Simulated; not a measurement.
Values are calculated unless marked as measured or tabulated.
Q: These are the eigenvalues of the occupied orbitals of an atom or ion with whole-number occupations (hartree). Code: a radial shooting solver on a logarithmic mesh with Libxc functionals. Model: scalar-relativistic Kohn-Sham, LDA (Slater exchange, VWN5 correlation), spin-polarised, spherical densities, finite nucleus; Fermi nuclear charge, rms radius of each element as measured or else 0.836 A^(1/3) + 0.57 fm.

1s: -3959.268
2s: -835.5313
2p: -725.7950
3s: -299.6277
3p: -268.4142
3d: -240.8566

Which element is it, and in what charge state? The configuration may be excited. Open shells, if any, are filled with parallel spins first.

A: Z = 88, radium, charge +60: Ra60+ in [Ar] 3d10. The list shows which subshells hold electrons but not how many an open one holds; the 1s level, -3959.3 hartree, gives Z - s = 89.0 by -(Z - s)^2/2, which with screening and relativity narrows Z to a few neighbours, and the depths of the outer levels then fix element, charge and occupations together.

Time and hardware: the calculation behind this needed 0.14 s on one thread (processor not recorded).
